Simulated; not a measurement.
`[CH3][Hf]([CH3])([CH3])[F]` + NH₃ → `[CH3][Hf]([CH3])([NH2])[F]` + CH₄  (ligand exchange at the Hf–C bond)

Computed with an electronic-structure code on PBE0-D4/def2-TZVP structures; ΔE is electronic, products minus reactants. CCSD(T)/CBS is the MP2 limit (def2-TZVPP, def2-QZVPP) plus CCSD(T) − MP2 in def2-TZVPP, frozen cores. This one scheme is used for every species. DFT in def2-TZVPP. Elements past krypton have def2 core potentials. For Hf outer-core shells are correlated without core-valence functions, which leaves a few kJ/mol of doubt a bond. Each species was taken in one conformer, which may not be the lowest.

| level | ΔE (kJ/mol) |
| --- | --- |
| PBE0-D4 | -116.9 |
| CAM-B3LYP | -125.5 |

(1) What does CCSD(T)/CBS give? (An estimate is asked.)

Largest T1 diagnostic among the species: 0.014.

Answers

(1) The calculation gave: -119.2 kJ/mol. The listed levels differ from it by 2.3, -6.3 kJ/mol.

At CCSD(T), def2-SVP lies −22.6 kJ/mol from the extrapolated value and def2-TZVPP −2.9 kJ/mol. Leaving LDA and LC-ωPBE aside and taking each functional with its dispersion term where it has one, the values, not all of them listed here, spread over 8.8 kJ/mol, from CAM-B3LYP-D4 to revPBE-D4.

CCSD(T)/CBS has its own doubt, a few kJ/mol and more with outer-core shells, so smaller differences from it don't rank the levels.

Wall-clock times of runs on species here (4 to 14 atoms): revPBE-D4/def2-TZVPP single point (4 runs), 0.25 to 6.5 s each on 2 to 4 threads; PBE0-D4/def2-TZVP vibrational analysis (4 runs), 1.7 s to 3 min each on 2 to 4 threads, plus one NVIDIA H100 GPU for one of the runs. They ran on AMD EPYC 7R13 or AMD EPYC 9R45 (where recorded). Some hosts and some GPUs were shared, and the program was a development build.
